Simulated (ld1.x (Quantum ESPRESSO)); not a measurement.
**Pseudopotential generation for Pa: RRKJ, PBE, scalar-relativistic.**

protactinium, norm-conserving RRKJ (Kleinman–Bylander form), made with ld1.x (Quantum ESPRESSO) 7.5 (PBE, scalar-relativistic). Core [Xe] 4f14 5d10, reference 5f2 6s2 6p6 6d1 7s0.5 7p0 (charge +1.5). Waves: 6p (bound): rc 2.40 bohr; 6d (bound): rc 2.65 bohr; 5f (bound): rc 1.85 bohr; 6s (bound): rc 2.35 bohr. Local part: the s channel. Core correction: Bessel-smoothed model core, default radius (core density twice the valence density). rho0 = 0.02.

Occupied shells without a wave of their own: 7s. They enter only through the test configuration that unscreens the potential, and ld1.x also counts them in the model core charge.

All-electron outer shells of the reference configuration (PBE, scalar-relativistic, ld1.x):

```json
{"shell": "5p", "level (eV)": "-206.20", "outermost node (bohr)": "0.41", "outermost maximum (bohr)": "0.71"}
{"shell": "5d", "level (eV)": "-102.39", "outermost node (bohr)": "0.43", "outermost maximum (bohr)": "0.82"}
{"shell": "6s", "level (eV)": "-54.98", "outermost node (bohr)": "0.80", "outermost maximum (bohr)": "1.39"}
{"shell": "6p", "level (eV)": "-31.68", "outermost node (bohr)": "0.91", "outermost maximum (bohr)": "1.65"}
{"shell": "7s", "level (eV)": "-11.81", "outermost node (bohr)": "1.78", "outermost maximum (bohr)": "3.33"}
{"shell": "5f", "level (eV)": "-11.56", "outermost node (bohr)": "0.45", "outermost maximum (bohr)": "1.11"}
{"shell": "6d", "level (eV)": "-10.82", "outermost node (bohr)": "1.10", "outermost maximum (bohr)": "2.37"}
{"shell": "7p", "level (eV)": "-7.58", "outermost node (bohr)": "2.22", "outermost maximum (bohr)": "4.32"}
```

Calculated quality:

```json
{"Largest excitation error": "+3118 meV (all-electron minus pseudo) for 5f2 6s1 6p6 6d1 7s2 7p0, out of 7 test configurations"}
```

A Bessel basis up to 400 Ry misses an occupied level by 0.07 Ry, so cutoffs and ghosts were not judged. The potential misses its own reference levels by up to 1.7 eV, so it is not fit for use. ld1.x takes every shell without a wave as core, so the model core holds the 7s electrons as well and exchange and correlation see them twice. This cancels in the reference configuration, but the file is broken for other ones, and its errors say nothing about a proper core correction.

Generation and tests took about 2.6 s on one core of a shared server CPU.
